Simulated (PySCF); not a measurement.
**Spin states of AtBr**

Unrestricted PBE0; basis At cc-pVDZ-PP with ECP60, Br cc-pVDZ-PP with ECP10; scalar-relativistic core potentials; PySCF 2.14. Outer shells of the fragments: At 5d10 6s2 6p5; Br 3d10 4s2 4p5.

Followed along the bond (rough minima from three points):

```
2Ms+1  unpaired  ⟨S²⟩ at the start  R at minimum (Å)  Te (eV)
    1      none               0.00              2.60     0.00
    3  σ ↑, π ↑               2.00  none in the scan   ≤ 1.24
```

Solutions found at the starting distance of 2.540 Å, counted from the lowest of them; the search is not exhaustive and high or unbound solutions are not listed, so other states can lie among these:

| 2Ms+1 | unpaired | term | E (eV) | ⟨S²⟩ | ⟨Lz²⟩ | μ (D) |
| --- | --- | --- | --- | --- | --- | --- |
| 1 | none | ¹Σ⁺ | 0.00 | 0.00 | 0.00 | -1.44 |
| 3 | σ ↑, π ↑ | ³Π | 1.71 | 2.00 | 1.00 | -1.51 |
| 1 | σ ↑, π ↓ | mixed | 1.94 | 1.00 | 1.00 | -1.45 |
| 3 | π ↑↑ | ³Σ⁻ | 4.32 | 2.00 | 0.00 | -1.20 |
| 1 | π ↑↓ | mixed | 4.55 | 1.00 | 2.01 | -1.11 |
| 3 | σ ↑↑ | ³Σ⁺ | 4.82 | 2.00 | 0.00 | 0.60 |
| 1 | none | mixed | 5.26 | 0.00 | 2.00 | -0.95 |
| 3 | π ↑↑ | mixed | 5.88 | 2.00 | 2.01 | 1.00 |

A term symbol is given only where ⟨S²⟩ and ⟨Lz²⟩ are close to those of a pure state; real π, δ and φ orbitals otherwise mix terms. A positive dipole means At(−)Br(+).

These are scalar-relativistic numbers at best; spin–orbit coupling would shift them, the dissociation energy most. Counting both spins, an empty level lies below a filled one in some of these solutions, because spin and occupation are held.

Run time: the PySCF run behind this (2 atoms in its input) needed 9.7 s of wall time on one thread of Intel Xeon Platinum 8375C (Ice Lake). The host was shared with other jobs.
